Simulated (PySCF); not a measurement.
## Spinor energies of Db⁷⁵⁺ (dubnium, charge +75)

Start: [Ar] 3d10 4s2. Calculated with PySCF 2.14 in an uncontracted even-tempered set (15 s from 16 bohr⁻², ratio 2.8; 14 p from 21 bohr⁻², ratio 2.8; 8 d from 38 bohr⁻², ratio 2.8; 4 f from 83 bohr⁻², ratio 3): generalised Hartree-Fock with the X2C-1e Hamiltonian and a Gaussian nucleus; one run each with spin-orbit coupling (SO) switched off, then screened by Boettger's factors.

```json
{"spinor shell": "1s1/2", "electrons": "2", "ε, spin-free (eV)": "-167303.8", "ε, screened SO (eV)": "-167123.2", "weight of nominal j (screened SO)": "1.000", "rms radius, screened SO (bohr)": "0.0122"}
{"spinor shell": "2s1/2", "electrons": "2", "ε, spin-free (eV)": "-37424.8", "ε, screened SO (eV)": "-37370.1", "weight of nominal j (screened SO)": "1.000", "rms radius, screened SO (bohr)": "0.0499"}
{"spinor shell": "2p1/2", "electrons": "2", "ε, spin-free (eV)": "-30600.2", "ε, screened SO (eV)": "-36385.0", "weight of nominal j (screened SO)": "1.000", "rms radius, screened SO (bohr)": "0.0411"}
{"spinor shell": "2p3/2", "electrons": "4", "ε, spin-free (eV)": "-30600.2", "ε, screened SO (eV)": "-28793.6", "weight of nominal j (screened SO)": "1.000", "rms radius, screened SO (bohr)": "0.0525"}
{"spinor shell": "3s1/2", "electrons": "2", "ε, spin-free (eV)": "-13524.6", "ε, screened SO (eV)": "-13509.6", "weight of nominal j (screened SO)": "1.000", "rms radius, screened SO (bohr)": "0.127"}
{"spinor shell": "3p1/2", "electrons": "2", "ε, spin-free (eV)": "-11635.0", "ε, screened SO (eV)": "-13074.3", "weight of nominal j (screened SO)": "1.000", "rms radius, screened SO (bohr)": "0.119"}
{"spinor shell": "3p3/2", "electrons": "4", "ε, spin-free (eV)": "-11635.0", "ε, screened SO (eV)": "-11168.7", "weight of nominal j (screened SO)": "1.000", "rms radius, screened SO (bohr)": "0.140"}
{"spinor shell": "3d3/2", "electrons": "4", "ε, spin-free (eV)": "-10335.1", "ε, screened SO (eV)": "-10549.2", "weight of nominal j (screened SO)": "1.000", "rms radius, screened SO (bohr)": "0.119"}
{"spinor shell": "3d5/2", "electrons": "6", "ε, spin-free (eV)": "-10335.1", "ε, screened SO (eV)": "-10190.7", "weight of nominal j (screened SO)": "1.000", "rms radius, screened SO (bohr)": "0.125"}
{"spinor shell": "4s1/2", "electrons": "2", "ε, spin-free (eV)": "-6613.2", "ε, screened SO (eV)": "-6609.7", "weight of nominal j (screened SO)": "1.000", "rms radius, screened SO (bohr)": "0.262"}
```

```
   quantity     spin-free   screened SO
E (hartree)  -33924.31834  -34134.98314
        M_J             0             0
       ⟨J²⟩         0.000         0.000
       ⟨L²⟩         0.000         0.332
       ⟨S²⟩         0.000         0.332
```

Breit and QED terms are absent; they matter most for the inner s and p1/2 levels.

Densities and radii are taken from the X2C orbitals without a picture-change correction, which distorts them close to the nucleus.

Without spin-orbit coupling the j labels of p, d and f shells carry no meaning; the spin-free column gives the mean over the occupied spinors of each nl shell.
